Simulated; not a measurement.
Harmonic frequencies (cm⁻¹) at PBE0-D4/def2-TZVP from the program: 130, 162, 444, 460, 644, 705, 785, 856, 926, 958, 1182, 1225, 1417, 1679, 2239, 2245, 3040, 3425.

Each molecule was computed in one conformer, which needn't be the lowest.

Question: Which molecule is it?
A. `F/C=N/[SiH3]`
B. `N=C[SiH2]F`
C. `F[SiH]1CN1`
D. `[BH]1[AlH][O][GeH2]1`

Answer: B.

Wall times of runs on species here: PBE0-D4/def2-TZVP vibrational analysis (4 runs), 62 s to 1.8 min each. They ran on 2 threads of various AMD EPYC and Arm Neoverse processors. Shared hosts; development build.
